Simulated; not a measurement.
Isoelectronic series with 50 electrons, each ion in its NIST ground configuration. Method: scalar-relativistic Kohn-Sham, PBEsol, spin-unpolarised, spherical densities, finite nucleus; Fermi nuclear charge, rms radius of each element as measured or else 0.836 A^(1/3) + 0.57 fm; computed with a radial shooting solver on a logarithmic mesh with Libxc functionals. Total energies (hartree) and orbital eigenvalues (hartree):

ion,configuration,E (hartree),4d,4p,4s,3d
Sn,[Kr] 4d10 5s2 5p2,-6174.29185,-0.94787,-3.29145,-4.91473,-17.39679
Cs5+,[Kr] 4d10 5s2 5p2,-7777.4947,-4.83718,-8.02556,-10.21163,-28.18900
Nd10+,[Kr] 4d10 4f2 5s2,-9593.7426,-10.03413,-14.09667,-16.94371,-41.35279
Tb15+,[Kr] 4d10 4f4,-11632.0963,-16.65196,-21.66970,-25.31286,-56.96524
Yb20+,[Kr] 4d10 4f4,-13901.3077,-25.45825,-31.56681,-36.22093,-76.15448
Re25+,[Kr] 4d10 4f4,-16408.9862,-35.92954,-43.24516,-49.15288,-98.26004
Hg30+,[Kr] 4d10 4f4,-19166.3895,-48.04617,-56.70584,-64.17503,-123.2604
At35+,[Kr] 4d10 4f4,-22187.2529,-61.80369,-71.96957,-81.39323,-151.1520
Th40+,[Kr] 4d10 4f4,-25487.4808,-77.20518,-89.06823,-100.9454,-181.9412
Am45+,[Kr] 4d10 4f4,-29087.8244,-94.25793,-108.0415,-123.0144,-215.6391
Fm50+,[Kr] 4d10 4f4,-33013.8734,-112.9722,-128.9360,-147.8333,-252.2604

Cost: 11 timed runs behind this needed 0.07 to 0.08 s of wall time each (median 0.08 s), on one thread (processor not recorded).
